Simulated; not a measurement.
Ru2+, 42 electrons, occupied as [Kr] 4d6.

Calculated with a radial shooting solver on a logarithmic mesh with Libxc functionals: scalar-relativistic Kohn-Sham, TASK exchange with Perdew-Wang LDA correlation, spin-polarised, spherical densities, finite nucleus; open shells are filled with parallel spins first (spin-orbit coupling, left out, can overturn this in heavy ions); meta-GGA in the generalised Kohn-Sham scheme; Fermi nuclear charge, rms radius 4.4809 fm.

Energy parts (hartree):
part                        energy
total                  -4529.45558
kinetic                 4682.98519
electron-nucleus      -10897.26909
Hartree                 1817.15686
exchange-correlation    -132.32853

Orbitals (lengths in bohr, moments of r in powers of bohr; r(max) is where P^2 peaks):
orbital	occ.	eigenvalue (hartree)	r(max)	<r^2>	<r^4>	<r>
1s up	1	-808.6604	0.02172	0.001513	5.943e-06	0.03347
1s down	1	-808.6615	0.02172	0.001513	5.943e-06	0.03347
2s up	1	-117.5415	0.1230	0.02508	0.001084	0.1458
2s down	1	-117.5082	0.1230	0.02508	0.001084	0.1458
2p up	3	-105.3031	0.09826	0.01974	0.0007766	0.1271
2p down	3	-105.2785	0.09825	0.01974	0.0007762	0.1271
3s up	1	-21.53117	0.3618	0.1859	0.05341	0.4028
3s down	1	-21.51757	0.3619	0.1859	0.05338	0.4028
3p up	3	-17.48308	0.3549	0.1890	0.05811	0.4030
3p down	3	-17.46663	0.3550	0.1889	0.05800	0.4029
3d up	5	-10.95026	0.3012	0.1768	0.06003	0.3841
3d down	5	-10.92081	0.3014	0.1766	0.05970	0.3839
4s up	1	-3.70518	0.9200	1.197	2.174	1.027
4s down	1	-3.57613	0.9164	1.186	2.127	1.022
4p up	3	-2.57077	0.9875	1.466	3.391	1.131
4p down	3	-2.42660	0.9824	1.443	3.279	1.123
4d up	5	-0.94257	1.192	2.601	12.23	1.483
4d down	1	-0.76992	1.178	2.713	14.51	1.501

The highest occupied level is 4d down at -20.950 eV. For comparison, the ionisation energy in NIST's Atomic Spectra Database is 28.470 eV (semi-empirical). In exact Kohn-Sham theory the highest level is minus the ionisation energy, but local and semilocal functionals leave it too shallow, through self-interaction and a potential that decays too fast; potentials with the right tail come closer. Summed over all electrons, <r^2> = 30.27 bohr^2, which gives a Langevin (diamagnetic) susceptibility term of -24 x 10^-6 cm^3/mol. The density falls to 0.001 e/bohr^3 at r = 3.39 bohr.

Run time: the calculation behind this took 0.27 s of wall time on one thread (processor not recorded).
